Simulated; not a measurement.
Someone proposes this structure and relaxes it. HfF2Cl2, start shape: square pyramidal with the centre at the apex.

```xyz
5

Hf     0.0793     0.0793     0.8367
F      2.1238     0.0793    -0.1167
F      0.0793     2.1238    -0.1167
Cl    -2.3617     0.0793    -0.3016
Cl     0.0793    -2.3617    -0.3016
```
Charge 0, spin multiplicity 1.

Calculation: PBE0/def2-TZVP with def2 ECPs, restricted.

After 8 energy evaluations the energy has fallen by 98.8 kcal/mol and the intended bonds are there, in a shape that is square planar, trans Cl/F, Cl/F. The end point (C2v): first-order saddle, 150i cm⁻¹. The lowest imaginary mode moves mainly F2, F3. The symmetry of the start probably held the run here.
Pushed off the saddle, the structure relaxes by a further 50.6 kcal/mol and now the bonds are those of the previous point, in a shape that is tetrahedral (now against before: Cl–Hf 2.33 against 2.38 Å; sorted bond angles differing by up to 68°). The end point (C2v): minimum.

Final geometry:
Bond lengths (Å): Hf1–F2 1.886, Hf1–F3 1.886, Hf1–Cl4 2.332, Hf1–Cl5 2.332; angles (°): F2–Hf1–F3 108.1, F2–Hf1–Cl4 109.4, F2–Hf1–Cl5 109.4, F3–Hf1–Cl4 109.4, F3–Hf1–Cl5 109.4, Cl4–Hf1–Cl5 110.9.

Spin–orbit coupling is left out, which matters for heavy atoms. Bonds are judged by distance (1.2 times the sum of covalent radii, 1.32 for bridging hydrogen, 1.5 where pieces are held stiffly; atoms across a flat four-ring of two O, N, S or halogen bridges, and doubly bridged s-block atoms, are not joined).
